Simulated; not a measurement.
All-electron atom: Cu3+ in [Ar] 3d7.75 4d0.25 (fractional occupations, a model configuration). Calculated with a radial shooting solver on a logarithmic mesh with Libxc functionals: Dirac Kohn-Sham, BLYP, spin-unpolarised, spherical densities, point nucleus; open shells fill j = l - 1/2 first.

Normalised radial functions P(r) = r R(r) (large component), r in bohr:

r	3d5/2	4s1/2	4p1/2
0.00457	0.0000	0.0532	0.0023
0.005278	0.0000	0.0600	0.0029
0.006047	0.0001	0.0669	0.0037
0.006928	0.0001	0.0743	0.0047
0.008001	0.0001	0.0827	0.0060
0.009167	0.0002	0.0911	0.0076
0.0105	0.0003	0.0997	0.0096
0.01213	0.0004	0.1088	0.0124
0.0139	0.0007	0.1173	0.0156
0.01592	0.0010	0.1251	0.0196
0.01839	0.0015	0.1323	0.0249
0.02106	0.0021	0.1374	0.0311
0.02413	0.0031	0.1402	0.0387
0.02787	0.0046	0.1396	0.0484
0.03193	0.0067	0.1349	0.0594
0.03658	0.0097	0.1251	0.0723
0.04225	0.0142	0.1083	0.0881
0.04841	0.0202	0.0854	0.1050
0.05546	0.0285	0.0553	0.1234
0.06405	0.0407	0.0156	0.1441
0.07338	0.0566	-0.0283	0.1637
0.08407	0.0777	-0.0767	0.1819
0.09709	0.1076	-0.1295	0.1975
0.1112	0.1443	-0.1762	0.2064
0.1274	0.1909	-0.2144	0.2065
0.1472	0.2525	-0.2385	0.1941
0.1686	0.3233	-0.2392	0.1676
0.1932	0.4063	-0.2133	0.1250
0.2231	0.5064	-0.1537	0.0621
0.2556	0.6097	-0.0686	-0.0120
0.2928	0.7169	0.0382	-0.0957
0.3382	0.8278	0.1617	-0.1861
0.3875	0.9223	0.2711	-0.2628
0.4439	0.9989	0.3543	-0.3195
0.5127	1.0514	0.3940	-0.3458
0.5873	1.0678	0.3721	-0.3299
0.6729	1.0494	0.2875	-0.2704
0.7771	0.9939	0.1358	-0.1618
0.8903	0.9125	-0.0508	-0.0236
1.02	0.8099	-0.2575	0.1376
1.178	0.6867	-0.4698	0.3168
1.35	0.5646	-0.6375	0.4761
1.546	0.4446	-0.7514	0.6083
1.786	0.3272	-0.7986	0.7015
2.046	0.2311	-0.7709	0.7340
2.344	0.1527	-0.6821	0.7085
2.707	0.0904	-0.5425	0.6238
3.101	0.0500	-0.3952	0.5058
3.553	0.0249	-0.2593	0.3738
4.104	0.0104	-0.1462	0.2429
4.701	0.0039	-0.0744	0.1437
5.386	0.0013	-0.0326	0.0745
6.221	0.0003	-0.0113	0.0316
7.127	0.0001	-0.0034	0.0118
8.165	0.0000	-0.0008	0.0036
9.43	0.0000	-0.0001	0.0008
10.8	0.0000	0.0000	0.0002

3d5/2: eigenvalue -51.719 eV, 0 radial nodes, <r> = 0.848 bohr, 90 % of the charge inside 1.43 bohr. 4s1/2 (empty): eigenvalue -36.257 eV, 3 radial nodes at r = 0.0674, 0.280, 0.860 bohr, <r> = 2.05 bohr, 90 % of the charge inside 2.98 bohr. 4p1/2 (empty): eigenvalue -27.837 eV, 2 radial nodes at r = 0.250, 0.909 bohr, <r> = 2.35 bohr, 90 % of the charge inside 3.45 bohr.

Cost: the calculation behind this took 0.17 s of wall time on one thread (processor not recorded).
